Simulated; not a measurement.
`CO[Si](F)(Cl)Cl` + H–F → `F[Si](F)(Cl)Cl` + CH₃OH at 700 K and 1 bar (ligand exchange at the Si–O bond).

Calculated with an electronic-structure code (gas phase, PBE0-D4/def2-TZVP geometries, no zero-point term in ΔE). CCSD(T)/CBS is the MP2 limit (def2-TZVPP, def2-QZVPP) plus CCSD(T) − MP2 in def2-TZVPP, frozen cores. This one scheme is used for every species. Each species was taken in one conformer, which may not be the lowest.

```json
{"species": "`CO[Si](F)(Cl)Cl`", "CCSD(T)/CBS energy (Eh)": "-1423.67729", "H − E (kJ/mol)": "209.0", "S (J/(mol·K))": "494.2"}
{"species": "H–F", "CCSD(T)/CBS energy (Eh)": "-100.39570", "H − E (kJ/mol)": "45.2", "S (J/(mol·K))": "198.5"}
{"species": "`F[Si](F)(Cl)Cl`", "CCSD(T)/CBS energy (Eh)": "-1408.46553", "H − E (kJ/mol)": "81.3", "S (J/(mol·K))": "402.0"}
{"species": "CH₃OH", "CCSD(T)/CBS energy (Eh)": "-115.61712", "H − E (kJ/mol)": "170.8", "S (J/(mol·K))": "288.5"}
```

H − E and S are ideal-gas, rigid-rotor, harmonic terms from PBE0-D4/def2-TZVP, for one conformer and one mirror image of each species. 1 Eh = 2625.50 kJ/mol, R = 8.31446 J/(mol·K).

Q: By hand: ΔE, ΔH, ΔS and ΔG.

A: ΔE = (-1408.46553) + (-115.61712) − (-1423.67729) − (-100.39570) = -0.00966 Eh = -25.4 kJ/mol. Δ(H − E) = 81.3 + 170.8 − 209.0 − 45.2 = -2.1, so ΔH = -27.5 kJ/mol. ΔS = 402.0 + 288.5 − 494.2 − 198.5 = -2.2 J/(mol·K). ΔG = -27.5 − 700 × (-2.2)/1000 = -26.0 kJ/mol.

Q: By hand: the equilibrium constant, and the temperature at which ΔG would vanish if ΔH and ΔS stayed fixed.

A: log₁₀ K = −ΔG/(RT ln 10) = 1.9. ΔG = 0 at ΔH/ΔS = 12500 K, far beyond where these terms or the molecules hold.

The number of gas molecules stays the same, so ΔS is small and ΔH decides. A doubt of 5 kJ/mol in ΔE shifts log₁₀ K by 0.4 here. Other conformers and mirror images would add mixing entropy, several J/(mol·K) or more a flexible species. Modes under 60 cm⁻¹, often nearly free rotors, make the harmonic entropy too high. These are equilibria of isolated gas molecules and say nothing of rates. Largest T1 diagnostic: 0.010 (customary marks: 0.02 for closed shells, 0.045 for open ones).

Wall-clock times of runs on species here (2 to 9 atoms): PBE0-D4/def2-TZVPP single point (4 runs), 0.15 to 3.5 s each on 2 to 4 threads; PBE0-D4/def2-TZVP relaxation (4 runs), 0.76 to 23 s each on 2 to 4 threads, plus one NVIDIA H100 GPU for one of the runs; CCSD(T)/def2-QZVPP single point (3 runs), 0.75 to 87 s each on 2 threads, plus one NVIDIA H100 GPU for one of the runs; PBE0-D4/def2-TZVP vibrational analysis (4 runs), 1.2 s to 1.7 min each on 2 to 4 threads, plus one NVIDIA H100 GPU for one of the runs. The processor was AMD EPYC 7R13 (where recorded). Some hosts and some GPUs were shared, so the times are rough. The program was a development build.
